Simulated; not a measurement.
Values are calculated unless marked as measured or tabulated.
The nuclear charge of neutral californium is varied continuously with 98 electrons held in [Rn] 5f10 7s2. Code: a radial shooting solver on a logarithmic mesh with Libxc functionals. Model: scalar-relativistic Kohn-Sham, r2SCAN, spin-polarised, spherical densities, finite nucleus; open shells are filled with parallel spins first (spin-orbit coupling, left out, can overturn this in heavy ions); meta-GGA in the generalised Kohn-Sham scheme; Fermi nuclear charge, rms radius 5.84 fm (estimated from 0.836 A^(1/3) + 0.57 fm). By the Hellmann-Feynman theorem dE/dZ = E(electron-nucleus)/Z, the electronic potential at the nucleus (averaged over a nucleus of fixed radius). The scalar-relativistic energy here is not variational (the density holds large components alone), so the two differ by a part that grows with Z.

Z	E (hartree)	E(electron-nucleus)/Z (hartree)	HOMO	e(HOMO) (eV)	<r> HOMO (bohr)
98	-32916.9507	-860.462	5f	-2.430	1.235
98.25	-33135.7703	-864.370	5f	-5.360	1.198
98.5	-33355.6030	-868.287	7s	-7.180	3.686
98.75	-33576.4515	-872.215	7s	-8.957	3.538
99	-33798.3190	-876.154	7s	-10.830	3.410

 No converged solution with all levels bound was reached at Z = 97.75.

Cost: 6 timed runs behind this (1 unconverged or failed) lasted 0.43 to 6.3 s of wall time each (median 0.62 s), on one thread (processor not recorded).
